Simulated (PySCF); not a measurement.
An unknown shows these calculated signals:

¹H NMR (500 MHz, computed): δ 3.06 (qq, J = 8.1, 6.5 Hz, 2H), 2.25 (br, 3H).

¹³C{¹H} NMR (computed): δ 126.4 (C, q, J = 348.4 Hz), 108.5 (C, q, J = 4.0 Hz), 26.7 (CH2, q, J = 40.5 Hz).

- J: B3LYP/pcJ-1 (spin–dipole term only in couplings to heteroatoms)
- shieldings: GIAO PBE0/pcSseg-1
- structure optimised with PBE0-D3(BJ)/def2-SVP
- run in PySCF
- rapidly exchanging positions averaged, relativity neglected, one conformer, gas phase

Chemical shifts δ = σref − σ; TMS for ¹H (31.27 ppm) and ¹³C (184.41 ppm), all at this level.

Q: Which of these does the molecule contain: an OH group, a CF3 group, a heteroaromatic ring, an amide?

A: 
- An OH group: no.
- A CF3 group: yes (δC 126.4).
- A heteroaromatic ring: no.
- An amide: no.

The data belong to SMILES [BH3-][N+]#CCC(F)(F)F, C$_{3}$H$_{5}$BF$_{3}$N; they needn't prove each group on their own.

Carbon signals by region: 2 in the sp2 and nitrile region (100–160 ppm), 1 below 50 ppm.

Hydrogens on boron are broadened and split by ¹¹B (spin 3/2, 80 %) and 10B (spin 3). Common functionals overestimate the size of one-bond C–F couplings by tens of Hz; these are unscaled. Splittings below 1 Hz are ignored in the labels, and close J values are merged. Shifts are as computed. Against solution values, carbons near 30 ppm lie about +2 ppm off and those near 130 ppm about +5 ppm. Of 1313 compounds with measured shifts, 239 miss one by over three times the rms of a fit or turn the order of signals round; such compounds aren't used in these exercises.

Wall time of the runs with 13 atoms in the input: PBE0/pcSseg-1 NMR shielding, 25 s; B3LYP/pcJ-1 indirect spin-spin coupling, 1.9 min. They ran on one thread of Arm Neoverse N1. Each time covers all that its run computed. The hosts were shared, so the times are rough.
